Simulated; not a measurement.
All-electron atom: Tb+ in [Xe] 4f9 6s1 (the NIST ground configuration).

Calculated with a radial shooting solver on a logarithmic mesh with Libxc functionals: Dirac Kohn-Sham, exchange-only PBE, spin-unpolarised, spherical densities, finite nucleus; open shells fill j = l - 1/2 first; Fermi nuclear charge, rms radius 5.06 fm.

Energy parts (eV):
part                  energy
total             -318757.05
kinetic            348658.00
electron-nucleus  -784444.94
Hartree            123924.33
exchange            -6894.43

Orbitals (lengths in bohr, moments of r in powers of bohr; <r^-3> diverges for s and p1/2; r(max) is where P^2 peaks):
| orbital | occ. | eigenvalue (eV) | <r^-3> | <r> | r(max) | <r^4> | small-component weight |
|---|---|---|---|---|---|---|---|
| 1s1/2 | 2 | -51801.97 | - | 0.02151 | 0.01364 | 1.064e-06 | 5.88e-02 |
| 2s1/2 | 2 | -8587.049 | - | 0.09096 | 0.07767 | 0.0001675 | 1.30e-02 |
| 2p1/2 | 2 | -8161.272 | - | 0.07589 | 0.05859 | 0.0001033 | 1.31e-02 |
| 2p3/2 | 4 | -7414.625 | 10440 | 0.08284 | 0.06451 | 0.0001370 | 1.21e-02 |
| 3s1/2 | 2 | -1908.124 | - | 0.2390 | 0.2200 | 0.006469 | 4.14e-03 |
| 3p1/2 | 2 | -1722.844 | - | 0.2286 | 0.2073 | 0.005861 | 4.08e-03 |
| 3p3/2 | 4 | -1568.723 | 2230 | 0.2418 | 0.2198 | 0.007235 | 3.81e-03 |
| 3d3/2 | 4 | -1249.307 | 376.1 | 0.2141 | 0.1743 | 0.005197 | 3.69e-03 |
| 3d5/2 | 6 | -1215.677 | 332.9 | 0.2182 | 0.1778 | 0.005546 | 3.61e-03 |
| 4s1/2 | 2 | -381.8100 | - | 0.5415 | 0.5051 | 0.1598 | 1.32e-03 |
| 4p1/2 | 2 | -309.2145 | - | 0.5528 | 0.5089 | 0.1815 | 1.24e-03 |
| 4p3/2 | 4 | -274.8975 | 497.2 | 0.5830 | 0.5355 | 0.2244 | 1.14e-03 |
| 4d3/2 | 4 | -155.3330 | 71.16 | 0.6178 | 0.5420 | 0.3218 | 9.70e-04 |
| 4d5/2 | 6 | -149.1368 | 62.04 | 0.6286 | 0.5507 | 0.3449 | 9.43e-04 |
| 5s1/2 | 2 | -52.6101 | - | 1.329 | 1.183 | 5.937 | 2.69e-04 |
| 5p1/2 | 2 | -33.1599 | - | 1.503 | 1.294 | 10.49 | 2.10e-04 |
| 5p3/2 | 4 | -28.7986 | 61.88 | 1.609 | 1.377 | 13.90 | 1.84e-04 |
| 4f5/2 | 6 | -8.5364 | 8.392 | 0.9001 | 0.5530 | 4.701 | 5.34e-04 |
| 6s1/2 | 1 | -8.2526 | - | 3.833 | 3.308 | 420.4 | 3.25e-05 |
| 4f7/2 | 3 | -7.7559 | 8.024 | 0.9217 | 0.5583 | 5.555 | 5.21e-04 |
| 5d3/2 | 0 | -6.3563 | 2.804 | 2.876 | 2.048 | 206.8 | 5.83e-05 |
| 5d5/2 | 0 | -6.1229 | 2.342 | 2.967 | 2.114 | 233.5 | 5.45e-05 |
| 6p1/2 | 0 | -5.3027 | - | 4.860 | 4.165 | 1094 | 2.00e-05 |
| 6p3/2 | 0 | -4.9671 | 4.888 | 5.133 | 4.442 | 1339 | 1.83e-05 |

The highest occupied level is 4f7/2 at -7.756 eV. For comparison, the ionisation energy in NIST's Atomic Spectra Database is 11.51 eV (semi-empirical). In exact Kohn-Sham theory the highest level is minus the ionisation energy, but local and semilocal functionals leave it too shallow, through self-interaction and a potential that decays too fast; potentials with the right tail come closer. Summed over all electrons, <r^2> = 56.44 bohr^2, which gives a Langevin (diamagnetic) susceptibility term of -44.7 x 10^-6 cm^3/mol.

Beside tabulated values, note that spin-unpolarised runs miss the spin-polarisation part of the exchange energy of open shells.

The run behind this took 0.18 s (wall time) on one thread (processor not recorded).
